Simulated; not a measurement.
Reactions of C₂H₅AlF₂, SMILES `[CH3][Al]([F])[CH2]F`.

Isolated molecules relaxed with PBE0-D4/def2-TZVP; ΔE leaves out vibrations. CCSD(T)/CBS adds triple-zeta CCSD(T) − MP2 to the extrapolated MP2 energy (def2 sets, frozen cores). This one scheme is used for every species. Functionals use def2-TZVPP. def2 core potentials past Kr. For I, Te outer-core shells are correlated without core-valence functions, which leaves a few kJ/mol of doubt a bond. One conformer a species, not always the lowest.

```tsv
reaction	MP2/CBS(def2) (eV)	B2PLYP (eV)	PBE-D4 (eV)	HF/CBS(def2) (eV)	CCSD(T)/CBS(def2) (eV)
`[CH3][Al]([F])[CH2]F` + `c1cc[nH]c1` → `F[CH2][AlH][F]` + `Cn1cccc1`	0.75	0.75	0.75	0.67	0.75
`[CH3][Al]([F])[CH2]F` + `[SiH3]S` → `[CH3][Al]([F])[S][SiH3]` + `CF`	-1.60	-1.45	-1.43	-1.53	-1.52
`[CH3][Al]([F])[CH2]F` + HI → `[CH3][Al]([F])[I]` + `CF`	-1.99	-1.82	-1.74	-2.00	-1.88
`[CH3][Al]([F])[CH2]F` + `N[SiH3]` → `[CH3][Al]([F])[NH][SiH3]` + `CF`	-1.40	-1.34	-1.23	-1.43	-1.37
`[CH3][Al]([F])[CH2]F` + `C#CO` → `CC#CO` + `F[CH2][AlH][F]`	0.42	0.39	0.37	0.29	0.42
`[CH3][Al]([F])[CH2]F` + `CC[TeH]` → `CC[Te]C` + `F[CH2][AlH][F]`	0.41	0.49	0.50	0.48	0.44
`[CH3][Al]([F])[CH2]F` + `CBO` → `[CH3][Al]([OH])[F]` + `CBCF`	-0.27	-0.22	-0.13	-0.29	-0.23
```

Largest T1 diagnostic: 0.013, for `C#CO`.

Wall-clock times of runs on species here (2 to 13 atoms): PBE-D4/def2-TZVPP single point (18 runs), 0.4 to 3 s each; PBE0-D4/def2-TZVP vibrational analysis (15 runs), 3.6 s to 3.4 min each. They ran on 2 to 4 threads of various Arm Neoverse and Intel Xeon processors (where recorded). Some hosts were shared, so the times are rough. The program was a development build.
